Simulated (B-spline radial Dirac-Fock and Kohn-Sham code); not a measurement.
## Electron momentum distribution of Lr⁺: Compton profiles

System: the Lr⁺ ion, 1s2 2s2 2p6 3s2 3p6 3d10 4s2 4p6 4d10 4f14 5s2 5p6 5d10 5f14 6s2 6p6 7s2.

Level of theory: the impulse approximation on configuration-average Dirac-Fock orbitals; an atomic code on a B-spline grid. pz is in atomic units of momentum; subshell profiles are per electron, for a selection of subshells; open shells are spread over both j values by their weights.

```csv
pz,J total,J 5d5/2,J 5f5/2,J 6p3/2,J 7s1/2
0.3,10.68,0.119,0.128,0.375,0.671
0.4,10.02,0.119,0.128,0.369,0.389
0.5,9.531,0.119,0.128,0.359,0.205
0.6,9.181,0.119,0.128,0.343,0.110
0.8,8.677,0.118,0.128,0.296,0.0634
1,8.185,0.118,0.127,0.235,0.0615
1.2,7.664,0.118,0.126,0.172,0.0502
1.4,7.170,0.117,0.125,0.117,0.0336
1.6,6.741,0.116,0.122,0.0758,0.0197
1.8,6.383,0.114,0.119,0.0476,0.0110
2,6.078,0.111,0.114,0.0306,0.00645
2.5,5.428,0.100,0.0993,0.0165,0.00392
3,4.797,0.0847,0.0818,0.0158,0.00376
4,3.586,0.0496,0.0487,0.0110,0.00182
5,2.709,0.0233,0.0254,0.00448,0.000621
7,1.870,0.00613,0.00554,0.00164,0.000424
10,1.249,0.00499,0.00180,0.000927,0.000115
15,0.6458,0.00111,0.00134,0.000185,5.33e-05
20,0.3742,0.000428,0.000546,0.000141,1.78e-05
30,0.1545,0.000294,6.50e-05,1.88e-05,5.41e-06
40,0.07620,0.000102,8.66e-06,1.30e-05,3.03e-06
60,0.02567,9.83e-06,< 1e-6,6.15e-06,< 1e-6
100,0.006497,< 1e-6,< 1e-6,< 1e-6,< 1e-6
```

Question: What is the peak value J(0), and which subshell contributes most to it?

Answer: J(0) = 12.24. The 7s1/2 subshell gives the largest part, 23 %.

Mean momentum ⟨p⟩ by subshell (a.u.): 1s1/2 142, 2s1/2 50.0, 2p1/2 64.2, 2p3/2 47.3, 3s1/2 24.1, 3p1/2 28.6, 3p3/2 23.6, 3d3/2 28.3, 3d5/2 27.0, 4s1/2 13.0, 4p1/2 14.7, 4p3/2 12.6, 4d3/2 14.3, 4d5/2 13.7, 4f5/2 15.2, 4f7/2 15.0, 5s1/2 6.78, 5p1/2 7.33, 5p3/2 6.33, 5d3/2 6.54, 5d5/2 6.26, 5f5/2 5.36, 5f7/2 5.18, 6s1/2 2.86, 6p1/2 2.90, 6p3/2 2.27, 7s1/2 0.784.

Values without a named source are computed, but for edge energies of neutral atoms, which are taken from tables.
